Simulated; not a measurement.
Values are calculated unless marked as measured or tabulated.
These are the eigenvalues of the occupied orbitals of an atom or ion with whole-number occupations (eV). Level of theory: Dirac Kohn-Sham, exchange-only PBE, spin-unpolarised, spherical densities, finite nucleus; Fermi nuclear charge, rms radius of each element as measured or else 0.836 A^(1/3) + 0.57 fm (a radial shooting solver on a logarithmic mesh with Libxc functionals).

| orbital | eigenvalue |
|---|---|
| 1s1/2 | -101185.9 |
| 2s1/2 | -18561.44 |
| 2p1/2 | -17880.35 |
| 2p3/2 | -14971.34 |
| 3s1/2 | -4639.433 |
| 3p1/2 | -4327.643 |
| 3p3/2 | -3667.581 |
| 3d3/2 | -3159.181 |
| 3d5/2 | -3021.596 |
| 4s1/2 | -1183.891 |
| 4p1/2 | -1045.433 |
| 4p3/2 | -878.3869 |
| 4d3/2 | -653.7811 |
| 4d5/2 | -622.6858 |
| 4f5/2 | -329.0376 |
| 4f7/2 | -321.4060 |
| 5s1/2 | -301.3765 |
| 5p1/2 | -250.3349 |
| 5p3/2 | -214.2414 |
| 5d3/2 | -139.8810 |
| 5d5/2 | -134.7235 |
| 6s1/2 | -101.2789 |

Which element is it, and in what charge state? The configuration may be excited. Open shells, if any, fill j = l - 1/2 first.

Answer. Z = 87, francium, charge +7: Fr7+ in [Hg]. The list shows which subshells hold electrons but not how many an open one holds; the 1s level, -3718.5 hartree, gives Z - s = 86.2 by -(Z - s)^2/2, which with screening and relativity narrows Z to a few neighbours, and the depths of the outer levels then fix element, charge and occupations together.

Time and hardware: the run behind this took 0.17 s of wall time on one thread (processor not recorded).
